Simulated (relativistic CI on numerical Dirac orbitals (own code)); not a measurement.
Method of calculation: Dirac-Coulomb-Breit CI, KLI orbitals optimised for each configuration, model QED (radiative potential, 1s self-energy scaled to tabulated hydrogen-like ionisation energies), unscaled Slater integrals (own radial code, finite nucleus).

CI space (outside the closed core [Ar] 3d10): 4s²4p⁶4d¹⁰4f³, 4s²4p⁶4d⁹4f⁴, 4s²4p⁵4d¹⁰4f⁴, 4s²4p⁶4d¹⁰4f²5s, 4s²4p⁶4d¹⁰4f²5p, 4s²4p⁴4d¹⁰4f⁵, 4s²4p⁶4d¹⁰4f5s², 4s4p⁶4d¹⁰4f⁴, 4s²4p⁶4d⁹4f³5s, 4s²4p⁶4d¹⁰4f5s5p, 4s²4p⁶4d¹⁰4f²5d, 4s²4p⁶4d⁹4f²5s², 4s²4p⁶4d⁹4f³5p, 4s²4p⁶4d¹⁰4f5s5d, 4s²4p⁶4d¹⁰4f5p², 4s²4p⁶4d¹⁰4f²5f, 4p⁶4d¹⁰4f⁵, 4s²4p⁶4d¹⁰4f²5g, 4s²4p⁶4d¹⁰4f5p5d, 4s²4p⁵4d¹⁰4f³5s, 4s²4p⁶4d¹⁰4f²6s, 4s²4p⁵4d¹⁰4f²5s², 4s²4p⁶4d¹⁰4f5d², 4s²4p⁶4d¹⁰4f²6p, 4s²4p⁶4d¹⁰4f²6d, 4s²4p⁶4d¹⁰4f²6g, 4s4p⁶4d¹⁰4f²5s², 4s²4p⁶4d¹⁰4f²7s, 4p⁶4d¹⁰4f⁴5s. Levels of other configurations are missing.

At this charge energies of transitions that change n are usually good to better than 1 %, and those within a shell (Δn = 0) to a few per cent.

Outline of the computed level scheme of Hs LX. Lowest level of each configuration: 4s²4p⁶4d¹⁰4f³ ⁴I°9/2 at 0.000 eV; 4s²4p⁶4d⁹4f⁴ ⁴H9/2 at 381.755 eV.

Some strong electric-dipole decays among the lowest 45 levels: 4s²4p⁶4d⁹4f⁴ ⁴H9/2 → 4s²4p⁶4d¹⁰4f³ ⁴I°9/2 (7.2e+09 s⁻¹); 4s²4p⁶4d⁹4f⁴ ⁴G5/2 → 4s²4p⁶4d¹⁰4f³ ²D°3/2 (4.5e+09 s⁻¹); 4s²4p⁶4d⁹4f⁴ ⁴H7/2 → 4s²4p⁶4d¹⁰4f³ ²F°5/2 (3.6e+09 s⁻¹).

LS names give the leading component of a level, which can be under half, so a name can repeat, a term be missing and a line seem to break the LS rules.

The calculation behind this took 15 s (wall time) on one thread (processor not recorded).
